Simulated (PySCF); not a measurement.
Unrelated species, one level of theory. Level of theory: TDDFT PBE0/def2-SVPD, vertical, gas phase, core orbitals frozen in the response in PySCF 2.14.0, density-fitted response routines. Geometries: GFN2-xTB; one conformer of each isolated species. Triplets are in the Tamm–Dancoff approximation. Ions are computed without counter-ions or solvent.

Question: Rank by computed lowest singlet excitation energy, lowest first.
A. `N#CCC=C1CC1`
B. `CC(C)(C)C(=O)F`
C. `C=C(C#N)S(=O)(=O)[O-]`
D. `C=C/C=C/CC#N`
E. `CCCC#CC[SiH3]`
F. `Cc1cccnc1`
G. `[H]/N=C\C=C=C=CC`
H. `C(C1CC(=N)C1)#C`

Answer: G (3.69 eV), C (3.92 eV), F (4.82 eV), H (5.07 eV), D (5.78 eV), B (6.00 eV), E (6.24 eV), A (6.71 eV).

```csv
SMILES,S1 (eV),T1 (eV),f (S1),LUMO (eV),HOMO (eV),first f ≥ 0.01 (nm),S1 mainly
[H]/N=C\C=C=C=CC,3.69,2.28,0.001,-2.24,-6.89,267,H-1→L (92%)
C=C(C#N)S(=O)(=O)[O-],3.92,3.56,0.000,1.97,-3.07,238,H→L (100%)
Cc1cccnc1,4.82,4.12,0.004,-0.75,-7.26,225,H→L (99%)
C#CC1CC(=N)C1,5.07,4.34,0.002,-0.35,-7.30,–,H→L (95%)
C=C/C=C/CC#N,5.78,3.17,0.835,-1.25,-7.16,215,H→L (96%)
CC(C)(C)C(=O)F,6.00,5.37,0.003,-0.46,-8.82,151,H→L (96%)
CCCC#CC[SiH3],6.24,5.36,0.000,0.40,-6.95,188,H→L (95%)
N#CCC=C1CC1,6.71,4.40,0.004,-0.32,-7.84,176,H-1→L (95%)
```

H and L stand for HOMO and LUMO; a dash means that no computed state gives the value.

Timing: 8 timed runs behind this (TDDFT PBE0/def2-SVPD; inputs of 10 to 19 atoms) needed 18 s to 2.5 min of wall time each (median 26 s), on one thread of various Arm Neoverse and Intel Xeon processors (where recorded). Some hosts were shared, so the times are rough.
